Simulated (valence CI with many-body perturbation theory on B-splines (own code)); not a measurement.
## Ds VII: calculated level list

Calculated by relativistic CI+MBPT: four valence electrons over a frozen Dirac-Fock core [Rn] 5f14, radial functions for each j: 7 s, 7 p, 8 d, 6 f, 4 g, 1 h, with the one-electron correlation potential Σ1 (screened to all orders), the two-electron term Σ2, the three-electron term Σ3, Breit, model QED; selected single and double excitations, second order for the rest, scaled by the run's own slope (own B-spline code, finite nucleus).

No measured levels were compared; by estimate terms of the open shell hold to 2 to 4 % of their energy, and close levels can change places; different configurations can be misplaced against each other by 1,000 to 8,000 cm⁻¹. The list stops below the first excitations out of the core. The start configuration was taken from a lighter ion of the sequence.

Levels 46 to 90 of 151, with energies above the lowest level, (6d3/2^4) J=0. "Leading %" is the weight of the configuration and term that name the level; weights of strongly mixed levels are sums over their largest components and can fall short. In the jj column 3d3/2^4 stands for four electrons in 3d with j = 3/2. Lifetimes count E1, E2, E3, M1 and M2 decay at the calculated energies, and are blank where another channel may lead or the interval is too uncertain; long ones can be off by a factor of two.

| No. | Configuration | Term | J | E (eV) | Leading % | Lifetime | g | Leading jj |
| --- | --- | --- | --- | --- | --- | --- | --- | --- |
| 46 | 6d4 | 1D | 2 | 15.502 | 51 | 890 μs | 1.044 | 6d5/2^4 (51 %) |
| 47 | 6d3.7s | 5F | 5 | 15.662 | 47 | 1.06 ms | 1.204 | 6d3/2 6d5/2^2 7s (80 %) |
| 48 | 6d3.7s | 5F | 4 | 15.775 | 28 | 738 μs | 1.148 | 6d3/2 6d5/2^2 7s (62 %) |
| 49 | 6d3.7s | 3F | 2 | 16.128 | 35 | 736 μs | 1.101 | 6d3/2^2 6d5/2 7s (65 %) |
| 50 | 6d3.7s | 3F | 3 | 16.432 | 50 | 560 μs | 1.080 | 6d3/2 6d5/2^2 7s (83 %) |
| 51 | 6d3.7s | 3P | 1 | 16.559 | 50 | 675 μs | 1.654 | 6d3/2 6d5/2^2 7s (85 %) |
| 52 | 6d3.7s | 3D | 2 | 16.696 | 34 | 586 μs | 1.179 | 6d3/2 6d5/2^2 7s (75 %) |
| 53 | 6d3.7s | 3H | 6 | 16.932 | 98 | 1.11 ms | 1.166 | 6d3/2 6d5/2^2 7s (98 %) |
| 54 | 6d3.7s | 3F | 4 | 17.061 | 47 | 672 μs | 1.063 | 6d3/2 6d5/2^2 7s (96 %) |
| 55 | 6d3.7s | 3F | 3 | 17.359 | 50 | 674 μs | 1.190 | 6d3/2 6d5/2^2 7s (72 %) |
| 56 | 6d3.7s | 3P | 0 | 17.417 | 60 | 588 μs |  | 6d3/2 6d5/2^2 7s (54 %) |
| 57 | 6d3.7s | 3P | 1 | 17.752 | 49 | 480 μs | 1.009 | 6d3/2 6d5/2^2 7s (78 %) |
| 58 | 6d3.7s | 3D | 3 | 17.820 | 57 | 697 μs | 1.246 | 6d3/2 6d5/2^2 7s (90 %) |
| 59 | 6d3.7s | 1H | 5 | 17.858 | 58 | 786 μs | 1.036 | 6d3/2 6d5/2^2 7s (90 %) |
| 60 | 6d3.7s | 3P | 2 | 18.137 | 30 | 529 μs | 1.177 | 6d3/2 6d5/2^2 7s (76 %) |
| 61 | 6d3.7s | 3F | 4 | 18.197 | 72 | 668 μs | 1.198 | 6d3/2 6d5/2^2 7s (89 %) |
| 62 | 6d3.7s | 3P | 2 | 18.632 | 23 | 708 μs | 1.063 | 6d3/2 6d5/2^2 7s (60 %) |
| 63 | 6d4 | 1S | 0 | 18.979 | 33 | 439 μs |  | 6d5/2^4 (52 %) |
| 64 | 6d3.7s | 1F | 3 | 19.229 | 65 | 595 μs | 1.053 | 6d3/2 6d5/2^2 7s (77 %) |
| 65 | 6d3.7p | 3F° | 2 | 19.437 | 37 | 972 ps | 0.667 | 6d3/2^3 7p1/2 (93 %) |
| 66 | 6d3.7s | 3G | 5 | 19.567 | 53 | 559 μs | 1.177 | 6d5/2^3 7s (83 %) |
| 67 | 6d3.7s | 3P | 2 | 19.785 | 44 | 516 μs | 1.283 | 6d3/2 6d5/2^2 7s (59 %) |
| 68 | 6d3.7s | 3D | 1 | 20.009 | 61 | 575 μs | 0.748 | 6d3/2 6d5/2^2 7s (87 %) |
| 69 | 6d3.7p | 3D° | 1 | 20.412 | 43 | 209 ps | 0.636 | 6d3/2^3 7p1/2 (89 %) |
| 70 | 6d2.7s2 | 3F | 2 | 20.491 | 60 | 78.9 μs | 0.775 | 6d3/2^2 7s^2 (68 %) |
| 71 | 6d3.7s | 3F | 4 | 20.721 | 39 | 405 μs | 1.100 | 6d5/2^3 7s (92 %) |
| 72 | 6d3.7s | 3D | 1 | 21.784 | 48 | 398 μs | 0.879 | 6d5/2^3 7s (79 %) |
| 73 | 6d3.7s | 3D | 2 | 21.853 | 46 | 363 μs | 1.146 | 6d5/2^3 7s (62 %) |
| 74 | 6d3.7s | 3D | 3 | 22.307 | 55 | 376 μs | 1.243 | 6d5/2^3 7s (77 %) |
| 75 | 6d3.7p | 3D° | 2 | 22.489 | 27 | 389 ps | 1.020 | 6d3/2^2 6d5/2 7p1/2 (95 %) |
| 76 | 6d3.7p | 5G° | 3 | 22.494 | 55 | 509 ps | 0.966 | 6d3/2^2 6d5/2 7p1/2 (95 %) |
| 77 | 6d2.7s2 | 3P | 0 | 22.544 | 72 | 3.72 μs |  | 6d3/2^2 7s^2 (86 %) |
| 78 | 6d3.7p | 3D° | 1 | 22.986 | 35 | 390 ps | 1.112 | 6d3/2^2 6d5/2 7p1/2 (92 %) |
| 79 | 6d3.7p | 5D° | 0 | 23.183 | 42 | 442 ps |  | 6d3/2^2 6d5/2 7p1/2 (96 %) |
| 80 | 6d3.7s | 1D | 2 | 23.238 | 56 | 169 μs | 1.060 | 6d5/2^3 7s (62 %) |
| 81 | 6d2.7s2 | 3F | 3 | 23.384 | 87 | 74.7 μs | 1.094 | 6d3/2 6d5/2 7s^2 (87 %) |
| 82 | 6d3.7p | 3H° | 4 | 23.385 | 32 | 472 ps | 1.018 | 6d3/2^2 6d5/2 7p1/2 (91 %) |
| 83 | 6d3.7p | 3I° | 5 | 23.594 | 26 | 533 ps | 1.031 | 6d3/2^2 6d5/2 7p1/2 (95 %) |
| 84 | 6d3.7p | 3D° | 2 | 23.680 | 29 | 204 ps | 1.164 | 6d3/2^2 6d5/2 7p1/2 (92 %) |
| 85 | 6d3.7p | 3F° | 3 | 24.132 | 19 | 189 ps | 1.150 | 6d3/2^2 6d5/2 7p1/2 (85 %) |
| 86 | 6d3.7p | 5P° | 1 | 24.482 | 26 | 137 ps | 1.565 | 6d3/2^2 6d5/2 7p1/2 (93 %) |
| 87 | 6d3.7p | 3F° | 4 | 24.575 | 30 | 154 ps | 1.116 | 6d3/2^2 6d5/2 7p1/2 (92 %) |
| 88 | 6d2.7s2 | 1G | 4 | 24.720 | 48 | 94.3 μs | 1.119 | 6d3/2 6d5/2 7s^2 (85 %) |
| 89 | 6d2.7s2 | 3P | 2 | 24.769 | 42 | 15.8 μs | 1.191 | 6d3/2 6d5/2 7s^2 (80 %) |
| 90 | 6d2.7s2 | 3P | 1 | 24.997 | 91 | 6.23 μs | 1.497 | 6d3/2 6d5/2 7s^2 (91 %) |

Time and hardware: the calculation behind this took 5.1 min on one thread of Arm Neoverse V1. The host was shared, so the time is rough.
